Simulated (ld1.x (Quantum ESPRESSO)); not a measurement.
How hard is this francium RRKJ potential?

- Element: francium
- Generator: ld1.x (Quantum ESPRESSO) 7.5
- Type: norm-conserving RRKJ (Kleinman–Bylander form)
- Functional: LDA (PZ)
- Relativity: fully relativistic
- Frozen core: [Xe] 4f14 5d10 6s2
- Valence charge: 7
- Reference configuration: 6p6 6d0 7s0 7p1
- Partial waves: 6p (bound): rc 3.62 bohr; 6d (bound, empty): rc 4.40 bohr; 7s (bound, empty): rc 4.30 bohr
- Local potential: the s channel
- Core correction: none
- rho0: 0.001

Open shells are filled in proportion to 2j + 1 (rel_dist='average').

Occupied shells without a wave of their own: 7p. They enter only through the test configuration that unscreens the potential.

The pseudo-atom Hamiltonian at the reference potential is diagonalised in spherical Bessel functions j_l(qr) that vanish at 20 bohr, with q² up to the cutoff. All-electron valence levels (Ry): 6p1/2 -1.2623, 7p1/2 -0.1089, 6p3/2 -0.9196, 7p3/2 -0.0902, 6d3/2 -0.0871, 6d5/2 -0.0782, 7s -0.2271.

Problem. How do the lowest levels (Ry) of each channel move with the cutoff, and are there ghosts?

Solution.

```json
{"cutoff (Ry)": "8", "p1/2 #1": "-1.2609", "p1/2 #2": "-0.0951", "p1/2 #3": "0.0283", "p3/2 #1": "-0.9196", "p3/2 #2": "-0.0838", "p3/2 #3": "0.0374", "d3/2 #1": "-0.0870", "d3/2 #2": "0.0169", "d5/2 #1": "-0.0781", "s #1": "-0.2270", "f #1": "0.0422", "Σ f·Δε (mRy)": "3.0"}
{"cutoff (Ry)": "10", "p1/2 #1": "-1.2623", "p1/2 #2": "-0.0951", "p1/2 #3": "0.0283", "p3/2 #1": "-0.9196", "p3/2 #2": "-0.0838", "p3/2 #3": "0.0374", "d3/2 #1": "-0.0870", "d3/2 #2": "0.0169", "d5/2 #1": "-0.0781", "s #1": "-0.2271", "f #1": "0.0422", "Σ f·Δε (mRy)": "0.2"}
{"cutoff (Ry)": "12", "p1/2 #1": "-1.2623", "p1/2 #2": "-0.0951", "p1/2 #3": "0.0283", "p3/2 #1": "-0.9196", "p3/2 #2": "-0.0838", "p3/2 #3": "0.0374", "d3/2 #1": "-0.0870", "d3/2 #2": "0.0169", "d5/2 #1": "-0.0781", "s #1": "-0.2271", "f #1": "0.0422", "Σ f·Δε (mRy)": "0.1"}
{"cutoff (Ry)": "15", "p1/2 #1": "-1.2623", "p1/2 #2": "-0.0951", "p1/2 #3": "0.0283", "p3/2 #1": "-0.9196", "p3/2 #2": "-0.0838", "p3/2 #3": "0.0374", "d3/2 #1": "-0.0870", "d3/2 #2": "0.0169", "d5/2 #1": "-0.0781", "s #1": "-0.2271", "f #1": "0.0422", "Σ f·Δε (mRy)": "0.0"}
{"cutoff (Ry)": "400", "p1/2 #1": "-1.2623", "p1/2 #2": "-0.0951", "p1/2 #3": "0.0283", "p3/2 #1": "-0.9196", "p3/2 #2": "-0.0838", "p3/2 #3": "0.0374", "d3/2 #1": "-0.0870", "d3/2 #2": "0.0169", "d5/2 #1": "-0.0781", "s #1": "-0.2271", "f #1": "0.0422", "Σ f·Δε (mRy)": "0.0"}
```

Result: no extra level below or beside the all-electron valence levels (p1/2, p3/2, d3/2, d5/2, s, f tested); 10 mRy is reached at 8 Ry and 1 mRy at 10 Ry.

Run time: the run behind this took 1.9 s on one thread (processor not recorded).
